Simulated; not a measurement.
`C[S][Ti]([Cl])([Cl])[Cl]` + HCl → `[Cl][Ti]([Cl])([Cl])[Cl]` + CH₃SH at 400 K and 1 bar (ligand exchange at a Ti–S bond).

Isolated molecules relaxed with PBE0-D4/def2-TZVP; ΔE leaves out vibrations. CCSD(T)/CBS adds triple-zeta CCSD(T) − MP2 to the extrapolated MP2 energy (def2 sets, frozen cores). This one scheme is used for every species. For Ti outer-core shells are correlated without core-valence functions, which leaves a few kJ/mol of doubt a bond. Scalar relativity is left out up to krypton. Each species was taken in one conformer, which may not be the lowest.

```tsv
species	CCSD(T)/CBS energy (Eh)	H − E (kJ/mol)	S (J/(mol·K))
`C[S][Ti]([Cl])([Cl])[Cl]`	-2666.12638	155.9	474.9
HCl	-460.38127	29.6	195.4
`[Cl][Ti]([Cl])([Cl])[Cl]`	-2688.29434	46.7	381.7
CH₃SH	-438.22835	138.7	269.4
```

H − E and S are ideal-gas, rigid-rotor, harmonic terms from PBE0-D4/def2-TZVP, for one conformer and one mirror image of each species. 1 Eh = 2625.50 kJ/mol, R = 8.31446 J/(mol·K).

Task: By hand: ΔE, ΔH, ΔS and ΔG.

Result: ΔE = (-2688.29434) + (-438.22835) − (-2666.12638) − (-460.38127) = -0.01504 Eh = -39.5 kJ/mol. Δ(H − E) = 46.7 + 138.7 − 155.9 − 29.6 = -0.1, so ΔH = -39.6 kJ/mol. ΔS = 381.7 + 269.4 − 474.9 − 195.4 = -19.2 J/(mol·K). ΔG = -39.6 − 400 × (-19.2)/1000 = -31.9 kJ/mol.

Task: By hand: the equilibrium constant, and the temperature at which ΔG would vanish if ΔH and ΔS stayed fixed.

Result: log₁₀ K = −ΔG/(RT ln 10) = 4.2. ΔG = 0 at ΔH/ΔS = 2062 K, though so small a ΔS makes that figure unsure.

ΔH outweighs TΔS. A doubt of 5 kJ/mol in ΔE shifts log₁₀ K by 0.7 here. Other conformers and mirror images would add mixing entropy, several J/(mol·K) or more a flexible species. Modes under 60 cm⁻¹, often nearly free rotors, make the harmonic entropy too high. These are equilibria of isolated gas molecules and say nothing of rates. Largest T1 diagnostic: 0.026 (customary marks: 0.02 for closed shells, 0.045 for open ones).

Wall times of runs on species here (2 to 9 atoms): PBE0-D4/def2-TZVP relaxation (4 runs), 0.65 to 28 s each; PBE0-D4/def2-TZVP vibrational analysis (4 runs), 1.5 s to 2.2 min each. They ran on 2 to 8 threads of Arm Neoverse V2 or Intel Xeon 6975P-C (where recorded). Some hosts were shared, so the times are rough. The program was a development build.
